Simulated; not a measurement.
All-electron atom: Db VII in [Rn] 5f13 (the NIST ground configuration). All-electron calculation, Dirac Kohn-Sham, BLYP, spin-unpolarised, spherical densities, finite nucleus; open shells fill j = l - 1/2 first; Fermi nuclear charge, rms radius 5.96 fm (estimated from 0.836 A^(1/3) + 0.57 fm). Program: a radial shooting solver on a logarithmic mesh with Libxc functionals.

Unscreened Slater integrals over Kohn-Sham orbitals (cm^-1). Large and small components are both included.

\begin{tabular}{lr}
integral & value \\ \hline
F0(5f7/2,5f7/2) & 225590 \\
F2(5f7/2,5f7/2) & 113980 \\
F4(5f7/2,5f7/2) & 75345 \\
F6(5f7/2,5f7/2) & 55701 \\
F0(5f7/2,5f5/2) & 228270 \\
F2(5f7/2,5f5/2) & 115300 \\
F4(5f7/2,5f5/2) & 76233 \\
G2(5f7/2,5f5/2) & 115040 \\
G4(5f7/2,5f5/2) & 76090 \\
G6(5f7/2,5f5/2) & 56268 \\
F0(5f7/2,6p3/2) & 164450 \\
F2(5f7/2,6p3/2) & 67703 \\
G2(5f7/2,6p3/2) & 35540 \\
G4(5f7/2,6p3/2) & 27778 \\
F0(5f7/2,6p1/2) & 186270 \\
G4(5f7/2,6p1/2) & 42862 \\
F0(5f5/2,5f5/2) & 231070 \\
F2(5f5/2,5f5/2) & 116770 \\
F4(5f5/2,5f5/2) & 77249 \\
F0(5f5/2,6p3/2) & 165310 \\
F2(5f5/2,6p3/2) & 66740 \\
G2(5f5/2,6p3/2) & 33567 \\
G4(5f5/2,6p3/2) & 26476 \\
F0(5f5/2,6p1/2) & 187570 \\
G2(5f5/2,6p1/2) & 55292 \\
F0(6p3/2,6p3/2) & 141490 \\
F2(6p3/2,6p3/2) & 78162 \\
F0(6p3/2,6p1/2) & 152020 \\
G2(6p3/2,6p1/2) & 74790 \\
F0(6p1/2,6p1/2) & 166960 \\
\end{tabular}

Cost: the calculation behind this took 0.14 s of wall time on one thread (processor not recorded).
